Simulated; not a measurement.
Reactions of `B[NH][GaH2]`.

Gas-phase electronic energies from the program, PBE0-D4/def2-TZVP geometries. CCSD(T)/CBS adds triple-zeta CCSD(T) − MP2 to the extrapolated MP2 energy (def2 sets, frozen cores). This one scheme is used for every species. DFT in def2-TZVPP. For Ga outer-core shells are correlated without core-valence functions, which leaves a few kJ/mol of doubt a bond. Scalar relativity is left out up to krypton. Each species was taken in one conformer, which may not be the lowest. Close contacts that the SMILES don't draw, and that count in the energies: Ga···O 2.32 Å in `C[CH](O)[GaH2]`.

```tsv
reaction	MP2/CBS(def2) (kJ/mol)	PBE0-D4 (kJ/mol)	PBE-D4 (kJ/mol)	CCSD(T)/CBS(def2) (kJ/mol)
`B[NH][GaH2]` + disilane → `[SiH3][SiH2][GaH2]` + `BN`	26	4	1	20
`B[NH][GaH2]` + `N#CO` → `N#C[O][GaH2]` + `BN`	-60	-64	-66	-60
`B[NH][GaH2]` + `C=CN[SiH3]` → `BN([SiH3])C=C` + `[NH2][GaH2]`	-6	1	-1	-5
`B[NH][GaH2]` + ethanol → `C[CH](O)[GaH2]` + `BN`	73	68	59	72
`B[NH][GaH2]` + `CN[SiH2]N` → `BN(C)[SiH2]N` + `[NH2][GaH2]`	-11	-10	-14	-11
`B[NH][GaH2]` + `BNC` → `BN(B)C` + `[NH2][GaH2]`	33	41	42	34
`B[NH][GaH2]` + H₂ → `[GaH3]` + `BN`	39	18	21	31
```

Largest T1 diagnostic: 0.015, for `N#C[O][GaH2]`.

Wall times of runs on species here: PBE0-D4/def2-TZVP vibrational analysis (16 runs), 0.15 s to 3.1 min each. They ran on 2 to 4 threads of various AMD EPYC and Arm Neoverse processors (where recorded), plus one NVIDIA H100 GPU for 3 of the runs. Some shared hosts and GPUs; development build.
